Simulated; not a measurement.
Coulomb parameter of the 5d shell of the iridium ion Ir+ in the model configuration [Xe] 4f14 5d7 6s1, as a second difference U = [E(n + 0.5) + E(n - 0.5) - 2 E(n)] / (0.5)^2 with all orbitals relaxed. "Bare": the charge of the atom changes with n. "Screened": the 6s shell takes up the change at fixed total charge, which measures U(5d,5d) + U(6s,6s) - 2 U(5d,6s). All-electron calculation, Dirac Kohn-Sham, PBEsol, spin-unpolarised, spherical densities, finite nucleus; open shells are shared between the two j in proportion to 2j + 1; Fermi nuclear charge, rms radius 5.4032 fm. Program: a radial shooting solver on a logarithmic mesh with Libxc functionals. Estimate both.

Answer. U(bare) = 10.776 eV, U(screened by 6s) = 1.045 eV.

Timing: 5 timed runs behind this took 0.17 to 0.18 s of wall time each (median 0.18 s), on one thread (processor not recorded).
